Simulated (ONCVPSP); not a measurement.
Hardness and transferability of assorted potentials

Generated with ld1.x 7.5 (TM, RRKJ, ultrasoft, PAW), atompaw 4.2 or ONCVPSP 4.0.1. The cutoff is in Ry: for ld1.x and atompaw files where the sum of valence levels is converged to 10 mRy in a Bessel basis, for ONCV files where the hardest occupied wave has 1 mHa per electron of residual kinetic energy. The error is the largest all-electron minus pseudo excitation energy over each file’s own four to seven test configurations (ionisations up to +4, promotions, holes and added fractions of an electron), all of which were solved. The labels leave out finer settings (local radius, basis sizes, second energies), which also bear on the numbers. Spin-polarised tests are not counted. The rows are a selection from randomly drawn settings: files with unsolved tests, undetermined cutoffs or missed reference levels are left out.

A true bound ghost makes a file unfit for plane-wave use even where its test errors are small: the radial tests pick states by their node count and pass the ghost by.

| element | potential | cutoff (Ry) | largest error (meV) | bound ghosts |
| --- | --- | --- | --- | --- |
| F | ONCV, PBEsol, non-relativistic, rc 0.85/1.45/1.50 (spd), local smoothed, core correction yes, reference 2s1.75 2p5.25, qcut 9.5/10/7.5, projectors 2/2/2 | 85 | +1132 | none |
| K | ONCV, LDA (Perdew-Wang 92), scalar-relativistic, rc 1.80/1.70/4.00 (spd), local smoothed, core correction yes, reference 3s2 3p6 3d1, qcut 5.9/6.8/2.5, projectors 2/1/3 | 26 | +19 | none |
| Fe | ONCV, PBE, scalar-relativistic, rc 1.30/0.80/1.35/1.15 (spdf), local smoothed, core correction yes, reference 3s2 3p6 3d7 4s1, qcut 8.5/8.5/10.7/10.6, projectors 2/2/2/2 | 104 | -232 | none |
| Ta | ONCV, PW91, fully relativistic, rc 1.85/2.10/2.05 (spd), local smoothed, core correction no, reference 5s2 5p6 5d2, qcut 5.9/6.2/9.4, projectors 2/1/2 | 28 | +60 | none |
| W | ONCV, PBE, scalar-relativistic, rc 1.40/2.05/2.65 (spd), local smoothed, core correction yes, reference 5s2 5p6 5d4.5 6s1.5, qcut 7.5/6.4/6.3, projectors 2/2/2 | 50 | -9.9 | none |
| W | ONCV, PBE, scalar-relativistic, rc 1.85/2.45/2.65 (spd), local smoothed, core correction no, reference 5s2 5p6 5d4 6s1 6p1, qcut 7.4/4.7/5.1, projectors 3/2/1 | 35 | +19 | none |
| At | ONCV, LDA (Perdew-Zunger), scalar-relativistic, rc 1.45/1.35/1.30 (spd), local smoothed, core correction yes, reference 5s2 5p6 5d10 6s2 6p5, qcut 9.1/12.9/10.5, projectors 2/2/2 | 98 | -705 | none |
| Ra | ONCV, PBE, scalar-relativistic, rc 2.55/3.10/2.75 (spd), local smoothed, core correction no, reference 6s2 6p6 7s2, qcut 4.5/3.6/3.8, projectors 2/1/1 | 15 | -2.7 | none |

Question: Fill in the row for Se: ONCV, PBEsol, scalar-relativistic, rc 1.35/1.30/0.70 (spd), local smoothed, core correction yes, reference 3d10 4s2 4p2, qcut 5/5.8/23.9, projectors 2/2/2.

Answer: cutoff 428 Ry, largest error +9.2 meV, bound ghosts: s.

Question: Fill in the row for Ce: ONCV, PW91, fully relativistic, rc 1.95/2.50/3.80/1.15 (spdf), local smoothed, core correction yes, reference 4f1 5s2 5p6 5d1 6s2, qcut 4.9/4.8/3.2/16, projectors 2/2/2/1.

Answer: cutoff 194 Ry, largest error +66 meV, bound ghosts: s.

Time and hardware: 10 timed runs behind this needed 3.8 to 12 s of wall time each (median 5.1 s), on one thread (processor not recorded).
